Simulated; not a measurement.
Isolated molecules relaxed with PBE0-D4/def2-TZVP; ΔE leaves out vibrations. CCSD(T)/CBS adds triple-zeta CCSD(T) − MP2 to the extrapolated MP2 energy (def2 sets, frozen cores). This one scheme is used for every species. DFT in def2-TZVPP. HSE06 is defined as in plane-wave codes. Triplets are unrestricted, without spin–orbit coupling.

Consider the formal loss of a carbene: `C[Si](C)(F)F` → `C[SiH](F)F` + `[CH2]` (triplet).

```
         level  ΔE (kJ/mol)
   LDA (SPW92)        564.6
      BHLYP-D4        472.4
      PBE-QIDH        487.5
         HSE06        484.7
     CAM-B3LYP        482.1
   HF/def2-SVP        343.9
 HF/def2-QZVPP        338.7
MP2/def2-QZVPP        498.1
```

Task: What does CCSD(T)/CBS give? (Best estimate.)

Result: Computed: +490.4 kJ/mol. The listed levels differ from it by 74.2, -18.0, -2.9, -5.7, -8.3, -146.5, -151.7, 7.7 kJ/mol.

Largest T1 diagnostic among the species: 0.011.

From PBE to PBE0 (25 % exact exchange), in def2-TZVPP and without D4, ΔE moves by −6.9 kJ/mol. The D4 term adds +11.1 kJ/mol with B3LYP and +6.0 kJ/mol with PBE0; it sums over pairs of atoms, weighted by their polarisabilities, and B3LYP, whose exchange is more repulsive, gets the larger term. In def2-TZVPP, CCSD(T) changes the Hartree–Fock value by +139.2 kJ/mol (the triples alone add +11.2 kJ/mol) and MP2 changes it by +152.2 kJ/mol.

B3LYP here is the variant with VWN-RPA as its local correlation; programs differ in this.

CCSD(T)/CBS has its own doubt, a few kJ/mol and more with outer-core shells, so smaller differences from it don't rank the levels.

Wall times of runs on species here (3 to 11 atoms): PBE0-D4/def2-TZVPP single point (3 runs), 0.5 to 3.9 s each; CCSD(T)/def2-SVP single point (3 runs), 0.46 to 4.8 s each; MP2/def2-QZVPP single point (2 runs), 13 to 18 s each; PBE0-D4/def2-TZVP vibrational analysis (3 runs), 1.9 s to 2.1 min each. They ran on 2 to 4 threads of AMD EPYC 7R13 or Arm Neoverse V2 (where recorded). Some hosts were shared, so the times are rough. The program was a development build.
